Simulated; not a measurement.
Species: Am XXV. Configuration: [Xe] 4f14 5d1 6s2 (not the ground configuration). Method: Dirac Kohn-Sham, LDA (Slater exchange, Perdew-Wang correlation), spin-unpolarised, spherical densities, finite nucleus; open shells are shared between the two j in proportion to 2j + 1; Fermi nuclear charge, rms radius 5.9048 fm; computed with a radial shooting solver on a logarithmic mesh with Libxc functionals.

Normalised radial functions P(r) = r R(r) (large component), r in bohr:

| r | 4f7/2 | 5p1/2 | 5d5/2 |
|---|---|---|---|
| 0.002422 | 0.0000 | 0.0773 | 0.0003 |
| 0.002775 | 0.0000 | 0.0883 | 0.0004 |
| 0.003179 | 0.0000 | 0.1011 | 0.0006 |
| 0.003642 | 0.0000 | 0.1158 | 0.0008 |
| 0.004207 | 0.0000 | 0.1338 | 0.0012 |
| 0.004819 | 0.0000 | 0.1535 | 0.0018 |
| 0.005521 | 0.0000 | 0.1759 | 0.0026 |
| 0.006326 | 0.0001 | 0.2012 | 0.0038 |
| 0.007306 | 0.0001 | 0.2314 | 0.0057 |
| 0.00837 | 0.0002 | 0.2630 | 0.0081 |
| 0.009589 | 0.0003 | 0.2973 | 0.0117 |
| 0.01099 | 0.0006 | 0.3335 | 0.0166 |
| 0.01259 | 0.0009 | 0.3705 | 0.0235 |
| 0.01454 | 0.0016 | 0.4084 | 0.0337 |
| 0.01665 | 0.0026 | 0.4403 | 0.0469 |
| 0.01908 | 0.0042 | 0.4646 | 0.0648 |
| 0.02186 | 0.0067 | 0.4768 | 0.0885 |
| 0.02525 | 0.0111 | 0.4704 | 0.1213 |
| 0.02892 | 0.0175 | 0.4400 | 0.1611 |
| 0.03314 | 0.0273 | 0.3799 | 0.2104 |
| 0.03796 | 0.0422 | 0.2859 | 0.2694 |
| 0.04384 | 0.0660 | 0.1480 | 0.3415 |
| 0.05023 | 0.0991 | -0.0147 | 0.4154 |
| 0.05755 | 0.1463 | -0.1981 | 0.4894 |
| 0.06593 | 0.2120 | -0.3830 | 0.5542 |
| 0.07614 | 0.3071 | -0.5499 | 0.5993 |
| 0.08724 | 0.4257 | -0.6455 | 0.6036 |
| 0.09995 | 0.5751 | -0.6473 | 0.5548 |
| 0.1145 | 0.7556 | -0.5314 | 0.4403 |
| 0.1322 | 0.9756 | -0.2765 | 0.2423 |
| 0.1515 | 1.1992 | 0.0613 | -0.0076 |
| 0.1736 | 1.4205 | 0.4328 | -0.2915 |
| 0.1989 | 1.6160 | 0.7517 | -0.5646 |
| 0.2278 | 1.7595 | 0.9251 | -0.7701 |
| 0.2631 | 1.8285 | 0.8702 | -0.8501 |
| 0.3015 | 1.7992 | 0.5701 | -0.7525 |
| 0.3454 | 1.6761 | 0.0737 | -0.4772 |
| 0.3957 | 1.4716 | -0.5148 | -0.0564 |
| 0.457 | 1.1945 | -1.0872 | 0.4674 |
| 0.5236 | 0.9105 | -1.4487 | 0.9334 |
| 0.5998 | 0.6397 | -1.5628 | 1.2714 |
| 0.6872 | 0.4096 | -1.4340 | 1.4136 |
| 0.7936 | 0.2276 | -1.1157 | 1.3360 |
| 0.9093 | 0.1152 | -0.7573 | 1.0955 |
| 1.042 | 0.0507 | -0.4408 | 0.7799 |
| 1.193 | 0.0190 | -0.2171 | 0.4778 |
| 1.378 | 0.0055 | -0.0837 | 0.2377 |
| 1.579 | 0.0013 | -0.0274 | 0.1016 |
| 1.809 | 0.0003 | -0.0071 | 0.0353 |
| 2.073 | 0.0000 | -0.0014 | 0.0097 |
| 2.394 | 0.0000 | -0.0002 | 0.0018 |
| 2.743 | 0.0000 | 0.0000 | 0.0003 |
| 3.142 | 0.0000 | 0.0000 | 0.0000 |

4f7/2: eigenvalue -1024.9 eV, 0 radial nodes, <r> = 0.330 bohr, 90 % of the charge inside 0.506 bohr. 5p1/2: eigenvalue -836.35 eV, 3 radial nodes at r = 0.0497, 0.148, 0.352 bohr, <r> = 0.612 bohr, 90 % of the charge inside 0.862 bohr. 5d5/2: eigenvalue -631.76 eV, 2 radial nodes at r = 0.151, 0.402 bohr, <r> = 0.723 bohr, 90 % of the charge inside 1.03 bohr.

Cost: the calculation behind this took 0.14 s (wall time) on one thread of Arm Neoverse V2. The host was shared with other jobs.
